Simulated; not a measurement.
Reactions of C4H6BCl, SMILES `C=C=C(C)BCl`.

Computed with an electronic-structure code on PBE0-D4/def2-TZVP structures; ΔE is electronic, products minus reactants. CBS: MP2 limit from def2 TZ/QZ plus the TZ coupled-cluster correction, frozen cores. This one scheme is used for every species. DFT in def2-TZVPP. For Br outer-core shells are correlated without core-valence functions, which leaves a few kJ/mol of doubt a bond. Scalar relativity is left out up to krypton. One conformer a species, not always the lowest.

```json
{"reaction": "`C=C=C(C)BCl` + CH₃SH → `SCBCl` + `C=C=CC`", "r2SCAN-D4 (kJ/mol)": "42", "B2PLYP (kJ/mol)": "39"}
{"reaction": "`C=C=C(C)BCl` + `CCO` → `CCOBCl` + `C=C=CC`", "r2SCAN-D4 (kJ/mol)": "-104", "B2PLYP (kJ/mol)": "-109"}
{"reaction": "`C=C=C(C)BCl` → `CC1=CB(Cl)C1`", "r2SCAN-D4 (kJ/mol)": "-53", "B2PLYP (kJ/mol)": "-49"}
{"reaction": "`C=C=C(C)BCl` + `B[SiH2]F` → `B[SiH](F)BCl` + `C=C=CC`", "r2SCAN-D4 (kJ/mol)": "60", "B2PLYP (kJ/mol)": "64"}
{"reaction": "`C=C=C(C)BCl` + CH₃OH → `C=C=C(C)OC` + `BCl`", "r2SCAN-D4 (kJ/mol)": "117", "B2PLYP (kJ/mol)": "114"}
{"reaction": "`C=C=C(C)BCl` + NH₃ → `NBCl` + `C=C=CC`", "r2SCAN-D4 (kJ/mol)": "-93", "B2PLYP (kJ/mol)": "-98"}
{"reaction": "`C=C=C(C)BCl` + HBr → `ClBBr` + `C=C=CC`", "r2SCAN-D4 (kJ/mol)": "-34", "B2PLYP (kJ/mol)": "-37"}
{"reaction": "`C=C=C(C)BCl` + `O[SiH3]` → `[SiH3]OBCl` + `C=C=CC`", "r2SCAN-D4 (kJ/mol)": "-99", "B2PLYP (kJ/mol)": "-103"}
{"reaction": "`C=C=C(C)BCl` + H₂ → `BC(C)=C=C` + HCl", "r2SCAN-D4 (kJ/mol)": "92", "B2PLYP (kJ/mol)": "82"}
{"reaction": "`C=C=C(C)BCl` + H₂S → `C=C=C(C)S` + `BCl`", "r2SCAN-D4 (kJ/mol)": "90", "B2PLYP (kJ/mol)": "86"}
```

(1) Give the CCSD(T)/CBS values in the same order. (Estimate.)

Largest T1 diagnostic: 0.014, for `B[SiH](F)BCl`.

Answers

(1) Computed: 37, -105, -59, 61, 116, -92, -37, -101, 85, 86 kJ/mol.

Wall times of runs on species here (2 to 14 atoms): PBE0-D4/def2-TZVPP single point (23 runs), 0.05 to 5 s each on 2 to 4 threads; r2SCAN-D4/def2-TZVPP single point (23 runs), 0.2 to 7 s each on 2 to 4 threads; CCSD(T)/def2-TZVPP single point (23 runs), 0.1 s to 9.2 min each on 2 to 4 threads, plus one NVIDIA H100 GPU for one of the runs; PBE0-D4/def2-TZVP vibrational analysis (20 runs), 0.15 s to 4 min each on 2 to 4 threads. They ran on various AMD EPYC, Arm Neoverse and Intel Xeon processors (where recorded). Some hosts and some GPUs were shared with other jobs. The program was a development build.
